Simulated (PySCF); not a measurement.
## Frontier orbitals and the lowest excitations

Compound: C6H13As.
Geometry (PBE0-D3(BJ)/def2-SVP, Å), atoms numbered from 1 in this order:
```
atom  x, y, z in Å
C1    -2.2142    0.2123   -0.7597
C2    -1.0177   -0.7306   -0.6795
C3    -0.5061   -0.8972    0.7560
C4     0.1621    0.4017    1.1985
As5    1.1543    1.0943   -0.3801
C6     2.7842    0.0167   -0.1314
C7     0.1602   -0.2156   -1.5156
H8    -3.0297   -0.1179   -0.0976
H9    -1.9442    1.2410   -0.4699
H10   -2.6099    0.2593   -1.7859
H11   -1.3354   -1.7163   -1.0635
H12    0.2331   -1.7165    0.7762
H13   -1.3207   -1.1946    1.4387
H14    0.8505    0.2672    2.0458
H15   -0.5779    1.1594    1.4983
H16    2.5527   -1.0214    0.1501
H17    3.3615    0.0135   -1.0679
H18    3.4068    0.4741    0.6515
H19   -0.1706    0.2555   -2.4533
H20    0.8519   -1.0306   -1.7765
```

Computed, not measured: TDDFT PBE0/def2-SVPD, vertical, gas phase, core orbitals frozen in the response (PySCF 2.14.0, density-fitted response routines). Relativistic effects, spin–orbit coupling among them, are left out although an element past zinc is present.

Kohn–Sham orbitals with the atoms that hold most of them (Löwdin shares over 4%, at most four atoms; ? is withheld):

```tsv
orbital	ε (eV)	atoms
LUMO+2	0.87	As5 37%, C7 10%, C4 10%, C6 9%
LUMO+1	0.76	As5 29%, C6 17%, C4 7%, H16 6%
LUMO	0.63	?
HOMO	?	As5 59%, C6 10%, C7 9%, C4 8%
HOMO-1	-8.22	?
HOMO-2	-8.45	C6 26%, As5 21%, C7 10%, C4 8%
HOMO-3	-9.08	C3 19%, C2 17%, C1 17%, H12 11%
```

**Question.** Which atoms hold the HOMO-1, and with what shares?

**Answer.** As5 (bonded to 3 C) 25%; C4 (bonded to As, C and 2 H) 24%; C7 (bonded to As, C and 2 H) 20%; C6 (bonded to As and 3 H) 4%. By element: carbon 49% or more, arsenic 25%.

**Question.** Give the leading atoms of the LUMO.

**Answer.** C1 (bonded to C and 3 H) 10%; C3 (bonded to 2 C and 2 H) 9%; C7 (bonded to As, C and 2 H) 7%; H12 (bonded to C) 7%. By element: carbon 26% or more, hydrogen 7% or more.

**Question.** What is the HOMO energy, and the HOMO–LUMO gap?

**Answer.** ε(HOMO) = -6.41 eV; the gap is 7.04 eV (0.2585 hartree).

**Question.** How does S1 compare with the orbital gap of 7.04 eV?

**Answer.** S1 is at 6.06 eV (f = 0.017), 0.97 eV below the gap, made of HOMO→LUMO (69%), HOMO→LUMO+1 (28%). 

Next come S2 at 6.10 eV (f 0.077), HOMO→LUMO+1 (67%), HOMO→LUMO (29%); S3 at 6.22 eV (f 0.094), HOMO→LUMO+2 (95%); S4 at 6.72 eV (f 0.070), HOMO→LUMO+3 (94%); S5 at 7.13 eV (f 0.043), HOMO→LUMO+5 (69%), HOMO→LUMO+6 (22%).

Löwdin shares depend on the basis, the more so with diffuse functions.

One conformer stands for the species.

Without π bonds the low states are Rydberg-like; a valence basis with one diffuse set may place them up to an eV too high.

Cost: a run of the TDDFT PBE0/def2-SVPD calculation behind this (20 atoms in its input) took 2.4 min of wall time on one thread of Arm Neoverse V1, with a peak memory of 1 GiB. The host was shared with other jobs.
